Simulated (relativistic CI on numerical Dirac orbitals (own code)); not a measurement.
# Line list: Forbidden lines, Og VI

Computed by Dirac-Coulomb-Breit CI, KLI orbitals optimised for each configuration, model QED (radiative potential, 1s self-energy scaled to tabulated hydrogen-like ionisation energies up to Z = 110 and extrapolated), valence Slater integrals scaled by 0.85, P86 correlation energy added to each configuration (own radial code, finite nucleus).

CI space (outside the closed core [Rn] 5f14): 6d10 7s2 7p, 6d10 7s2 7d, 6d10 7s 7p2, 6d10 7s2 6f, 6d10 7s2 8s, 6d10 7s2 7f, 6d10 7p3, 6d10 7s2 8p, 6d10 7s 7p 7d, 6d9 7s2 7p 6f, 6d10 7s2 9s, 6d10 7s2 8d, 6d9 7s2 7p2, 6d10 7s 7p 7f, 6d10 7s2 9p, 6d10 7s2 5g, 6d10 7s2 10s, 6d10 7s2 8f, 6d10 7s2 9d, 6d10 7s 7p 6f, 6d10 7s 7p 8s, 6d10 7s 6f2, 6d10 7s 6f 7d, 6d10 7s 7p 8p, 6d10 7s 7d2, 6d10 7p2 6f, 6d9 7s2 7p 8s, 6d10 7p 6f2, 6d10 6f2 7d, 6d10 6f3, 6d10 6f2 8s, 6d10 6f2 7f, 6d10 6f2 8p, 6d10 7p 7d2, 6d10 7d3, 6d10 6f 7d2, 6d10 7d2 8s, 6d10 7d2 7f, 6d10 7d2 8p, 6d10 7p 7f2, 6d10 7d 7f2, 6d10 6f 7f2, 6d10 7f2 8s, 6d10 7f3, 6d10 7f2 8p, 6d10 7p 5g2, 6d10 5g2 7d, 6d10 5g2 6f, 6d10 5g2 8s, 6d10 5g2 7f, 6d10 5g2 8p. Double excitations out of closed p, d and f shells are left out; levels of such configurations are missing from the list, as are those of other unlisted configurations, and high levels can miss mixing partners. These lack a partner that the ground configuration has and come out too high: 6d9 7s2 7p 6f, 6d9 7s2 7p2, 6d9 7s2 7p 8s, 6d10 7s2 9s, 6d10 7s2 8d.

```
λ vac (nm)                      Lower                        Upper  Type   A (s⁻¹)        gf  Branching (%)
    41.854    6d10 7s2 7p 2P°_1/2 [1]     6d10 7s2 6f 2F°_5/2 [10]    E2  3.28e+05  5.17e-05           35.5
    43.088     6d9 7s2 7p2 2D_5/2 [4]      6d9 7s2 7p2 4F_9/2 [73]    E2  1.27e+05  3.52e-05            2.4
    76.401    6d9 7s2 7p2 2G_9/2 [18]   6d9 7s2 7p 6f 2H_11/2 [97]    E2  1.02e+04  1.07e-05            n/a
    80.430    6d9 7s2 7p2 2F_7/2 [23]   6d9 7s2 7p 6f 2H_11/2 [97]    E2  1.29e+04  1.50e-05            n/a
    80.890    6d10 7s2 7p 2P°_3/2 [3]     6d10 7s2 6f 2F°_7/2 [11]    E2  2.60e+04  2.04e-05            2.1
    81.139    6d9 7s2 7p2 4D_7/2 [16]   6d9 7s2 7p 6f 4G_11/2 [72]    E2  1.88e+04  2.23e-05            n/a
    81.346    6d9 7s2 7p2 4D_7/2 [16]   6d9 7s2 7p 6f 2I_11/2 [71]    E2  9.43e+02  1.12e-06            n/a
    81.673     6d9 7s2 7p2 2D_5/2 [4]      6d9 7s2 7p2 2F_7/2 [23]    E2  6.38e+03  5.10e-06            3.2
    82.038    6d9 7s2 7p2 2G_9/2 [18]   6d9 7s2 7p 6f 2I_13/2 [80]    E2  1.72e+04  2.43e-05            n/a
    85.270  6d10 7s 7p 6f 4G_7/2 [26]  6d10 7s 7p 6f 4G_11/2 [109]    E2  3.23e+03  4.22e-06            n/a
    85.823    6d10 7s2 7p 2P°_1/2 [1]      6d10 7s2 7p 2P°_3/2 [3]    E2  9.84e+03  4.34e-06           47.5
    85.823    6d10 7s2 7p 2P°_1/2 [1]      6d10 7s2 7p 2P°_3/2 [3]    M1  1.09e+04  4.79e-06           52.5
    86.564    6d9 7s2 7p2 2G_9/2 [18]   6d9 7s2 7p 6f 2I_11/2 [71]    E2  2.31e+03  3.11e-06            n/a
    89.463  6d10 7s 7p 6f 4D_7/2 [31]  6d10 7s 7p 6f 4G_11/2 [109]    E2  3.17e+03  4.57e-06            n/a
    91.772    6d9 7s2 7p2 2F_7/2 [23]   6d9 7s2 7p 6f 2I_11/2 [71]    E2  1.24e+03  1.88e-06            n/a
    92.189     6d9 7s2 7p2 2D_5/2 [4]      6d9 7s2 7p2 4D_7/2 [16]    M1  1.09e+04  1.11e-05            2.4
    94.305  6d10 7s 7p 6f 4G_9/2 [35]  6d10 7s 7p 6f 4G_11/2 [109]    E2  2.07e+03  3.32e-06            n/a
    94.305  6d10 7s 7p 6f 4G_9/2 [35]  6d10 7s 7p 6f 4G_11/2 [109]    M1  9.43e+03  1.51e-05            n/a
    143.71  6d10 7s 7p 6f 4D_7/2 [31]   6d9 7s2 7p 6f 2I_11/2 [71]    E2  9.61e+01  3.57e-07            n/a
```

Terms are leading LS components. Brackets give the number of a level in order of energy, since labels repeat. The list gives strong lines, with weight on those to low levels, among the lowest 113 of 2337 levels, so that lines to higher ones, which can be the strongest, are missing. Levels whose partners in the same complex of configurations lie outside the list can be far off, and so can their lines. Rates are taken at the computed energies, electric ones in the length gauge.

At this charge configurations can still be misplaced by up to about 7 % of their energy. Levels and lines within the n = 5 or 6 shells can be off by up to 10 % or somewhat more, and those that change n by about 2 %, since core polarisation is missing.

LS names give the leading component of a level, which can be under half, so a name can repeat, a term be missing and a line seem to break the LS rules.

Time and hardware: the run behind this took 10 s (wall time) on one thread of Arm Neoverse V1. The host was shared with other jobs, which can slow a run.
